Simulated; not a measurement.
A set of 12 reactions (silylene extrusion), with CCSD(T)/CBS values in kJ/mol:

| reaction | ΔE |
| --- | --- |
| `[SiH3]N[SiH2][SiH2]Cl` → `[SiH3]N[SiH3]` + `[SiH]Cl` | 191.6 |
| `O[SiH](S)[SiH2][SiH3]` → `O[SiH]` + `[SiH3][SiH2]S` | 199.7 |
| `C[SiH2][O][GeH3]` → `[OH][GeH3]` + `C[SiH]` | 344.9 |
| `B[SiH](F)Br` → `BBr` + `F[SiH]` | 189.4 |
| `CO[Si]([SiH3])(Cl)Cl` → `Cl[Si]Cl` + `CO[SiH3]` | 176.7 |
| `O[SiH](O)F` → `OF` + `O[SiH]` | 896.3 |
| `O[SiH2][CH2][SnH3]` → `O[CH2][SnH3]` + `[SiH2]` | 455.3 |
| `C[SiH2]C(O)O` → `CC(O)O` + `[SiH2]` | 228.0 |
| `C[Si](C)(F)[AlH2]` → `[CH3][AlH2]` + `C[Si]F` | 185.6 |
| `CO[Si]([SiH3])(Cl)Cl` → `CO[Si]Cl` + `[SiH3]Cl` | 146.8 |
| `CO[Si](C)(N)Cl` → `COC` + `N[Si]Cl` | 333.5 |
| `CO[Si](N)([SiH3])Cl` → `CO[Si]N` + `[SiH3]Cl` | 145.2 |

Program: an electronic-structure code. Geometries: PBE0-D4/def2-TZVP. ΔE: electronic, gas phase. CCSD(T)/CBS adds triple-zeta CCSD(T) − MP2 to the extrapolated MP2 energy (def2 sets, frozen cores). Small cases extrapolate CCSD(T) itself. DFT in def2-TZVPP. B3LYP here is the variant with VWN-RPA as its local correlation; programs differ in this. def2 core potentials past Kr. For Br, Ge, Sn outer-core shells are correlated without core-valence functions, which leaves a few kJ/mol of doubt a bond. Scalar relativity is left out up to krypton. One conformer a species, not always the lowest. Close contacts that the SMILES don't draw, and that count in the energies: Br···B 2.66 Å in `B[SiH](F)Br`.

Task: Give the mean, mean absolute and largest difference (level minus CCSD(T)/CBS, kJ/mol) for: PBE-D4, PBE0-D4, B3LYP-D4, ωB97X-V, ωB97M-V, B2PLYP, PBE, r2SCAN, HF/def2-TZVPP, MP2/def2-TZVPP, CCSD(T)/def2-TZVPP, SCS-MP2/def2-QZVPP, HF/CBS(def2), MP2/CBS(def2). (Best estimate.)

Result: the program gave:
```csv
level,mean,mean absolute,largest
PBE-D4,-6.9,15.2,-70.3
PBE0-D4,8.0,13.7,-27.1
B3LYP-D4,-10.1,10.1,-38.0
ωB97X-V,5.5,9.5,-22.2
ωB97M-V,-10.9,10.9,-28.2
B2PLYP,-12.9,12.9,-19.4
PBE,-18.2,19.2,-75.8
r2SCAN,11.1,12.9,26.9
HF/def2-TZVPP,-16.3,20.5,-30.1
MP2/def2-TZVPP,10.0,10.0,23.6
CCSD(T)/def2-TZVPP,-8.1,8.1,-22.7
SCS-MP2/def2-QZVPP,1.4,5.0,11.5
HF/CBS(def2),-15.9,21.4,30.1
MP2/CBS(def2),17.6,17.6,39.6
```

The largest T1 diagnostic in the set is 0.016, for `O[SiH]` (customary mark 0.02).

CCSD(T)/CBS is a level of theory with its own doubt, and the functionals carry their triple-zeta basis error, so these figures describe this set and don't rank the functionals.

Wall times of runs on species here (3 to 14 atoms): PBE0-D4/def2-TZVPP single point (32 runs), 0.25 to 19 s each on 2 to 4 threads, plus one NVIDIA H100 GPU for 2 of the runs; wB97X-V/def2-TZVPP single point (32 runs), 0.7 to 40 s each on 2 to 4 threads, plus one NVIDIA H100 GPU for 2 of the runs; PBE0-D4/def2-TZVP relaxation (32 runs), 1.3 s to 1.7 min each on 2 to 4 threads, plus one NVIDIA H100 GPU for 3 of the runs; PBE0-D4/def2-TZVP vibrational analysis (27 runs), 0.9 s to 4 min each on 2 to 4 threads. They ran on various AMD EPYC, Arm Neoverse and Intel Xeon processors (where recorded). Some hosts and some GPUs were shared, and the program was a development build.
